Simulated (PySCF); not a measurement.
Ge(F)2(Me)(OH) (CH₄F₂GeO), SMILES [F][Ge]([CH3])([OH])[F]. Heavy atoms are numbered as in [CH3:1][Ge:2]([OH:3])([F:4])[F:5]. Hydrogens are named by the atom that carries them.

The structure is a stationary point at r2SCAN-D4/def2-SVP. The structure was generated by enumeration, and PubChem lists no compound with its InChIKey, so it may never have been made. Other conformers were not sampled.

These are HF/def2-TZVP run with PySCF values and carry that method's errors.

ESP charges are fitted to the potential on shells at 1.4 to 2.0 van der Waals radii. Atomic charges (e), one atom of each kind:

```tsv
atom	IAO	meta-Löwdin	Löwdin	ESP fit
C1 (CH3)	-0.70	-0.56	(withheld)	-0.75
Ge2	1.85	1.74	(withheld)	1.40
O3 (OH)	-0.83	-0.79	(withheld)	-0.80
F4	-0.59	-0.58	-0.19	-0.45
H on C1	0.16	0.13	0.13	0.21
H on O3	0.38	0.36	0.18	0.45
```

Q: What belongs in the gaps? (Estimate from the structure and the level; the computed values follow.)

A: 
- C1 (CH3), Löwdin: -0.45
- Ge2, Löwdin: 0.51
- O3 (OH), Löwdin: -0.26
